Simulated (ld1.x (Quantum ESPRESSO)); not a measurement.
**thorium, TM: configuration errors across variants**

Th, norm-conserving Troullier–Martins (Kleinman–Bylander form), made with ld1.x (Quantum ESPRESSO) 7.5 (PBEsol, scalar-relativistic). Core [Rn], reference 5f0 6d2 7s2 7p0. Waves: 7s (bound): rc 3.55 bohr; 7p (bound, empty): rc 4.20 bohr; 6d (bound): rc 4.00 bohr; 5f (bound, empty): rc 1.15 bohr. Local part: the f channel. Core correction: a·sin(br)/r model core inside 0.75 bohr.

All-electron excitation energies from the reference (eV): (1) 5f0 6d2 7s1 7p0 6.930; (2) 5f0 6d2 7s0 7p0 19.133; (3) 5f0 6d2 7s1 7p1 3.301; (4) 5f0 6d2 7s0 7p2 6.761; (5) 5f0 6d2.5 7s1.5 7p0 0.695.

Tests that are not counted but printed errors over 1 eV. “base”: 5f0 6d1 7s0 7p0 (solver errors, printed error -3.9 eV); 5f1 6d1 7s2 7p0 (solver errors, printed error -5.8 eV). “wave 7s (bound): rc 3.55 bohr becomes 7s (bound): rc 2.92 bohr”: 5f0 6d1 7s0 7p0 (solver errors, printed error -9.3 eV). “wave 7s (bound): rc 3.55 bohr becomes 7s (bound): rc 3.22 bohr”: 5f0 6d1 7s0 7p0 (solver errors, printed error -4.5 eV); 5f1 6d1 7s2 7p0 (solver errors, printed error -17.0 eV). “wave 7s (bound): rc 3.55 bohr becomes 7s (bound): rc 3.74 bohr”: 5f0 6d1 7s0 7p0 (solver errors, printed error -3.9 eV); 5f1 6d1 7s2 7p0 (solver errors, printed error -47.9 eV). “wave 7s (bound): rc 3.55 bohr becomes 7s (bound): rc 4.66 bohr”: 5f0 6d1 7s0 7p0 (solver errors, printed error -3.0 eV); 5f1 6d1 7s2 7p0 (solver errors, printed error -50.9 eV).

A true bound ghost makes a file unfit for plane-wave use even where its test errors are small: the radial tests pick states by their node count and pass the ghost by. Where a test does run into it, the solver fails or the error is huge.

Errors AE − PS in meV (a dash: test not solved or not reliable):

```csv
change,(1),(2),(3),(4),(5),bound ghosts
base,-7.6,-60,-8.1,-37,-9.6,"s, p, d"
wave 7s (bound): rc 3.55 bohr becomes 7s (bound): rc 2.34 bohr,-23,-179,-36,-174,-13,"p, s, d"
wave 7s (bound): rc 3.55 bohr becomes 7s (bound): rc 2.92 bohr,-6.4,-58,-8.8,-42,-7.2,"s, p, d"
wave 7s (bound): rc 3.55 bohr becomes 7s (bound): rc 3.22 bohr,-7.2,-60,-8.3,-39,-8.9,"s, p, d"
wave 7s (bound): rc 3.55 bohr becomes 7s (bound): rc 3.74 bohr,-7.6,-60,-8.2,-38,-9.4,"s, p, d"
wave 7s (bound): rc 3.55 bohr becomes 7s (bound): rc 4.66 bohr,-10,-104,-16,-80,-4.3,"s, p, d"
wave 7s (bound): rc 3.55 bohr becomes 7s (bound): rc 5.40 bohr,-18,-194,-30,-152,+0.7,"s, p, d"
```

Problem. Give the same row for: wave 7s (bound): rc 3.55 bohr becomes 7s (bound): rc 4.24 bohr.

Solution. -7.9, -72, -11, -51, -7.4; bound ghosts: s, p, d. Not counted: 5f0 6d1 7s0 7p0 (solver errors, printed error -5.3 eV); 5f1 6d1 7s2 7p0 (solver errors, printed error -49.8 eV).

Run times: 8 timed runs behind this took 2.5 to 3 s of wall time each (median 2.5 s), on one thread (processor not recorded).
